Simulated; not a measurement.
Reaction (ligand exchange at the Si–C bond): `BC[SiH](C)Cl` + HCl → `C[SiH](Cl)Cl` + `BC`

Program: an electronic-structure code. Geometries: PBE0-D4/def2-TZVP. ΔE: electronic, gas phase. CCSD(T)/CBS is the MP2 limit (def2-TZVPP, def2-QZVPP) plus CCSD(T) − MP2 in def2-TZVPP, frozen cores. This one scheme is used for every species. DFT in def2-TZVPP. B3LYP here is the variant with VWN-RPA as its local correlation; programs differ in this. Each species was taken in one conformer, which may not be the lowest.

Is it downhill or uphill in electronic energy at CCSD(T)/CBS, and by how much? (An estimate is asked.)

The program gave: Downhill: ΔE = -0.84 eV.

What do these levels give: PBE0, B3LYP, CCSD/def2-TZVPP, CCSD(T)/def2-TZVPP, HF/def2-QZVPP, HF/CBS(def2)? (An estimate is asked.)

The program gave: PBE0 -0.88, B3LYP -0.94, CCSD/def2-TZVPP -0.83, CCSD(T)/def2-TZVPP -0.80, HF/def2-QZVPP -1.02, HF/CBS(def2) -1.02 eV.

Largest T1 diagnostic among the species: 0.010.

In def2-TZVPP, CCSD(T) changes the Hartree–Fock value by +0.22 eV (the triples alone add +0.02 eV) and MP2 changes it by +0.19 eV. The D4 term adds +0.06 eV with B3LYP and +0.04 eV with PBE0; it sums over pairs of atoms, weighted by their polarisabilities, and B3LYP, whose exchange is more repulsive, gets the larger term.

Wall-clock times of runs on species here (2 to 13 atoms): PBE0-D4/def2-TZVPP single point (4 runs), 0.2 to 4.2 s each; PBE0-D4/def2-TZVP relaxation (4 runs), 0.65 to 31 s each; MP2/def2-QZVPP single point (2 runs), 19 to 31 s each; CCSD(T)/def2-TZVPP single point (4 runs), 0.25 s to 3.9 min each. They ran on 2 to 4 threads of Arm Neoverse V1 (where recorded). Some hosts were shared, and the program was a development build.
